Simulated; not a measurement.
Reactions of `FB(F)Br`.

Gas-phase electronic energies from the program, PBE0-D4/def2-TZVP geometries. CBS: MP2 limit from def2 TZ/QZ plus the TZ coupled-cluster correction, frozen cores. This one scheme is used for every species, atoms too. No spin–orbit coupling; open shells (•) take unrestricted orbitals. Spin–orbit coupling would lower the free atoms: a little for F. For Br outer-core shells are correlated without core-valence functions, so the limit isn't a true one: a few kJ/mol of doubt a bond, and 10 to 20 or more in all where bonds break to atoms. Scalar relativity is left out up to krypton. Each species was taken in one conformer, which may not be the lowest.

Question: Order these by ΔE at CCSD(T)/CBS, lowest first. (Estimate.)
A. `FB(F)Br` + H₂ → `FBBr` + H–F
B. `FB(F)Br` + HCl → `FB(Cl)Br` + H–F
C. `FB(F)Br` → `F[B]Br`• + F•
D. `FB(F)Br` + `CC(=O)O` → `CC(=O)OB(F)F` + HBr
E. `FB(F)Br` + `C[SiH3]` → `C[SiH2]B(F)F` + HBr
F. `FB(F)Br` + `C=N` → `C=NB(F)F` + HBr

Answer: D (-23.7 kJ/mol), F (+2.1 kJ/mol), B (+58.3 kJ/mol), E (+85.6 kJ/mol), A (+113.2 kJ/mol), C (+713.7 kJ/mol).

Largest T1 diagnostic: 0.015, for `CC(=O)O`.

Wall times of runs on species here (2 to 10 atoms): PBE0-D4/def2-TZVP relaxation (14 runs), 0.15 to 37 s each; PBE0-D4/def2-TZVP vibrational analysis (13 runs), 0.15 to 91 s each. They ran on 2 to 4 threads of various AMD EPYC, Arm Neoverse and Intel Xeon processors (where recorded). Some hosts were shared with other jobs. The program was a development build.
